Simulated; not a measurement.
A geometry relaxed with B3LYP-D3(BJ)/def2-TZVP, charge 0, multiplicity 3:

```xyz
3

F     -1.5841    -0.3992     0.0000
Ge    -0.1911     0.6747     0.0000
Cl     1.7752    -0.2755     0.0000
```

### Question
Write the SMILES and the bond lengths and angles.

### Answer
`[F][Ge][Cl]`
Bonded distances (Å): F1–Ge2 1.759, Ge2–Cl3 2.184. Angles (°): F1–Ge2–Cl3 116.6.
